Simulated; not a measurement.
The numbers below are computed, except where a source is named.
The protactinium ion Pa+, configuration [Rn] 5f2 7s2 (the NIST ground configuration).

Code: a radial shooting solver on a logarithmic mesh with Libxc functionals. Model: Dirac Kohn-Sham, PBE, spin-unpolarised, spherical densities, point nucleus; open shells are shared between the two j in proportion to 2j + 1.

Energy parts (eV):
total: -742920.06
kinetic: 906409.12
electron-nucleus: -1913597.60
Hartree: 277028.19
exchange-correlation: -12759.76

Orbitals (lengths in bohr, moments of r in powers of bohr):
orbital	occ.	eigenvalue (eV)	<1/r>	<r>	<r^4>
1s1/2	2	-112801.1	120.7	0.01386	2.070e-07
2s1/2	2	-20983.69	30.41	0.05744	0.00002828
2p1/2	2	-20221.45	30.30	0.04660	0.00001625
2p3/2	4	-16593.85	22.50	0.05670	0.00003017
3s1/2	2	-5281.248	11.07	0.1495	0.001007
3p1/2	2	-4936.139	10.96	0.1406	0.0008569
3p3/2	4	-4102.715	8.902	0.1588	0.001346
3d3/2	4	-3556.332	8.805	0.1370	0.0008547
3d5/2	6	-3386.371	8.386	0.1424	0.0009731
4s1/2	2	-1340.636	4.739	0.3256	0.02059
4p1/2	2	-1185.906	4.624	0.3242	0.02107
4p3/2	4	-969.8807	3.916	0.3605	0.03182
4d3/2	4	-723.4663	3.735	0.3579	0.03371
4d5/2	6	-683.6436	3.588	0.3688	0.03781
4f5/2	6	-360.1485	3.315	0.3597	0.04149
4f7/2	8	-349.8840	3.260	0.3651	0.04389
5s1/2	2	-300.4746	2.090	0.6826	0.3812
5p1/2	2	-241.1071	1.977	0.7117	0.4629
5p3/2	4	-190.8741	1.716	0.7910	0.7064
5d3/2	4	-104.2796	1.491	0.8916	1.238
5d5/2	6	-96.8789	1.436	0.9201	1.407
6s1/2	2	-52.6973	0.8804	1.510	9.274
6p1/2	2	-35.7042	0.7782	1.689	15.18
6p3/2	4	-27.4442	0.6719	1.918	25.54
5f5/2	0.857143	-9.7819	0.8781	1.535	19.93
7s1/2	2	-9.7338	0.3346	3.763	363.1
5f7/2	1.14286	-9.0620	0.8536	1.583	23.19

The highest occupied level is 5f7/2 at -9.062 eV. The density falls to 0.001 e/bohr^3 at r = 5.03 bohr. Summed over all electrons, <r^2> = 85.38 bohr^2, which gives a Langevin (diamagnetic) susceptibility term of -67.6 x 10^-6 cm^3/mol.

The run behind this needed 0.22 s of wall time on one thread (processor not recorded).
